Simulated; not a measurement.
Reactions of C$_{3}$H$_{9}$BO (`CBCCO`).

Gas-phase electronic energies from the program, PBE0-D4/def2-TZVP geometries. CCSD(T)/CBS adds triple-zeta CCSD(T) − MP2 to the extrapolated MP2 energy (def2 sets, frozen cores). This one scheme is used for every species. DFT in def2-TZVPP. Elements past krypton have def2 core potentials. For Ge, I, Se, Ti outer-core shells are correlated without core-valence functions, which leaves a few kJ/mol of doubt a bond. Scalar relativity is left out up to krypton. Each species was taken in one conformer, which may not be the lowest. Close contacts that the SMILES don't draw, and that count in the energies: H···Si 1.64 Å in `OC[SiH]1C[SiH2]1`.

```tsv
reaction	ωB97M-V (eV)	CCSD(T)/CBS(def2) (eV)
`CBCCO` + `C[SiH3]` → `OCCC[SiH3]` + `BC`	0.60	0.57
`CBCCO` + H₂Se → `OC[SeH]` + `CBC`	0.02	0.02
`CBCCO` + H₂ → `CBC` + CH₃OH	-0.56	-0.56
`CBCCO` + `[OH][Ti]([F])([F])[SeH]` → `C[O][Ti]([F])([F])[SeH]` + `BCCO`	0.94	0.89
`CBCCO` + `N[Si](O)(F)F` → `CO[Si](N)(F)F` + `BCCO`	1.10	1.12
`CBCCO` + CH₄ → `CBCC` + CH₃OH	0.25	0.24
`CBCCO` + `CCCCCC` → `CCCCCCCCO` + `BC`	0.48	0.45
`CBCCO` + `[SH][GeH3]` → `CB[S][GeH3]` + `CCO`	-0.94	-0.99
`CBCCO` + `C1[SiH2][SiH2]1` → `OC[SiH]1C[SiH2]1` + `CBC`	-0.05	0.08
`CBCCO` + HI → `CBI` + `CCO`	-0.74	-0.83
```

Largest T1 diagnostic: 0.023, for `[OH][Ti]([F])([F])[SeH]`.

Wall times of runs on species here (2 to 27 atoms): PBE0-D4/def2-TZVPP single point (25 runs), 0.05 to 12 s each on 2 to 5 threads, plus one NVIDIA H100 GPU for 3 of the runs; PBE0-D4/def2-TZVP vibrational analysis (18 runs), 0.15 s to 3.1 min each on 2 to 4 threads. They ran on various AMD EPYC, Arm Neoverse and Intel Xeon processors (where recorded). Some hosts and some GPUs were shared with other jobs. The program was a development build.
